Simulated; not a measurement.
Cf III, configuration [Rn] 5f10.

Calculated with a radial shooting solver on a logarithmic mesh with Libxc functionals: Dirac Kohn-Sham, PBE, spin-unpolarised, spherical densities, point nucleus; open shells fill j = l - 1/2 first.

Energy parts (hartree):
| part | energy |
|---|---|
| total | -33108.5761 |
| kinetic | 42295.3888 |
| electron-nucleus | -87047.4944 |
| Hartree | 12183.0849 |
| exchange-correlation | -539.5555 |

Orbitals (lengths in bohr, moments of r in powers of bohr):
1s1/2: occ. 2; eigenvalue (hartree) -4978.338; <r> 0.01237; small-component weight 1.49e-01
2s1/2: occ. 2; eigenvalue (hartree) -953.0878; <r> 0.05106; small-component weight 3.55e-02
2p1/2: occ. 2; eigenvalue (hartree) -920.3663; <r> 0.04099; small-component weight 3.56e-02
2p3/2: occ. 4; eigenvalue (hartree) -726.5734; <r> 0.05209; small-component weight 2.92e-02
3s1/2: occ. 2; eigenvalue (hartree) -245.6764; <r> 0.1334; small-component weight 1.23e-02
3p1/2: occ. 2; eigenvalue (hartree) -230.8979; <r> 0.1249; small-component weight 1.22e-02
3p3/2: occ. 4; eigenvalue (hartree) -185.4982; <r> 0.1448; small-component weight 1.03e-02
3d3/2: occ. 4; eigenvalue (hartree) -162.8918; <r> 0.1244; small-component weight 1.02e-02
3d5/2: occ. 6; eigenvalue (hartree) -154.0507; <r> 0.1301; small-component weight 9.79e-03
4s1/2: occ. 2; eigenvalue (hartree) -65.18553; <r> 0.2884; small-component weight 4.56e-03
4p1/2: occ. 2; eigenvalue (hartree) -58.42273; <r> 0.2858; small-component weight 4.45e-03
4p3/2: occ. 4; eigenvalue (hartree) -46.21300; <r> 0.3240; small-component weight 3.73e-03
4d3/2: occ. 4; eigenvalue (hartree) -35.70201; <r> 0.3183; small-component weight 3.52e-03
4d5/2: occ. 6; eigenvalue (hartree) -33.51464; <r> 0.3293; small-component weight 3.35e-03
4f5/2: occ. 6; eigenvalue (hartree) -19.66744; <r> 0.3132; small-component weight 3.01e-03
4f7/2: occ. 8; eigenvalue (hartree) -19.06804; <r> 0.3185; small-component weight 2.94e-03
5s1/2: occ. 2; eigenvalue (hartree) -15.21791; <r> 0.5896; small-component weight 1.56e-03
5p1/2: occ. 2; eigenvalue (hartree) -12.47602; <r> 0.6090; small-component weight 1.45e-03
5p3/2: occ. 4; eigenvalue (hartree) -9.37676; <r> 0.6898; small-component weight 1.18e-03
5d3/2: occ. 4; eigenvalue (hartree) -5.40842; <r> 0.7585; small-component weight 9.71e-04
5d5/2: occ. 6; eigenvalue (hartree) -4.94908; <r> 0.7865; small-component weight 9.12e-04
5f5/2: occ. 6; eigenvalue (hartree) -0.69314; <r> 1.167; small-component weight 4.59e-04
5f7/2: occ. 4; eigenvalue (hartree) -0.63368; <r> 1.211; small-component weight 4.34e-04
6s1/2: occ. 2; eigenvalue (hartree) -2.57836; <r> 1.305; small-component weight 3.73e-04
6p1/2: occ. 2; eigenvalue (hartree) -1.77658; <r> 1.458; small-component weight 2.96e-04
6p3/2: occ. 4; eigenvalue (hartree) -1.29970; <r> 1.724; small-component weight 2.08e-04

The highest occupied level is 5f7/2 at -17.243 eV. For comparison, the ionisation energy in NIST's Atomic Spectra Database is 22.4 eV (semi-empirical). In exact Kohn-Sham theory the highest level is minus the ionisation energy, but local and semilocal functionals leave it too shallow, through self-interaction and a potential that decays too fast; potentials with the right tail come closer. The density falls to 0.001 e/bohr^3 at r = 3.60 bohr.

Beside tabulated values, note that spin-unpolarised runs miss the spin-polarisation part of the exchange energy of open shells.

The run behind this took 0.17 s of wall time on one thread (processor not recorded).
